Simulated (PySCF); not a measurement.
## C2H2O2Zn2

C2H2O2Zn2 is a small molecule, neutral, singlet. The structure, one conformer, was relaxed in the gas phase by PBE0-D3(BJ)/def2-SVP. No frequency run checks that it is a minimum.

SMILES: C#[C][Zn][O][Zn][OH]

Coordinates in Å:
```
O1      0.716    1.549    3.603
Zn2     0.018    1.370    1.989
O3     -0.707    1.125    0.415
Zn4    -0.469   -0.089   -0.822
C5     -0.259   -1.355   -2.180
C6     -0.112   -2.182   -3.064
H7      0.844    2.463    3.877
H8      0.015   -2.910   -3.846
```

Shieldings: GIAO PBE0/pcSseg-1. Shifts are against computed references at the same level: C TMS (σ 184.4 ppm), H TMS (σ 31.27 ppm). Core levels by delta-SCF with SCAN, pcX-2 on the ionised atom and pcseg-1 elsewhere, spin-free X2C; from the vacuum level, for chosen atoms.

Question: Give the shieldings and core levels atom by atom.

Answer: 
```tsv
atoms	bonded to	σ (ppm)	δ (ppm)	core level (eV)
O1	1 Zn + 1 H	372.5	-	1s 537.55
Zn2	2 O	1577.1	-	-
O3	2 Zn	377.8	-	1s 536.40
Zn4	1 C + 1 O	1624.6	-	-
C5	1 C + 1 Zn	97.9	86.5	-
C6	1 C + 1 H	84.9	99.5	-
H7	1 O	31.54	-0.28	-
H8	1 C	29.70	1.57	-
```

Values are those of this one static structure; atoms that internal rotation interchanges would show their mean in an NMR spectrum.

Core levels of C5, C6 are left out, their hole states being strongly spin-contaminated.

Question: Which of O1, O3 holds its core electrons tightest, and by how much against the loosest?

Answer: O1 (bonded to 1 Zn + 1 H), by 1.15 eV over O3 (bonded to 2 Zn).

Question: By CAM-B3LYP/def2-SVPD (TDDFT singlets, Tamm-Dancoff triplets, ionisation by delta-SCF), where does absorption start, and what does vertical ionisation take?

Answer: The lowest singlet lies at 5.37 eV (f 0.006), the strongest of the first 6 at 6.17 eV (f 0.057), the lowest triplet at 4.78 eV; vertical ionisation takes 10.12 eV.

Timing: 3 timed runs behind this (inputs of 8 atoms) took 19 s to 3.1 min of wall time each, on one thread of Arm Neoverse V1. Of these: PBE0/pcSseg-1 NMR shielding, 19 s; TDDFT CAM-B3LYP/def2-SVPD, 3.1 min. This isn't a like-for-like benchmark. The hosts were shared with other jobs, which can slow a run.
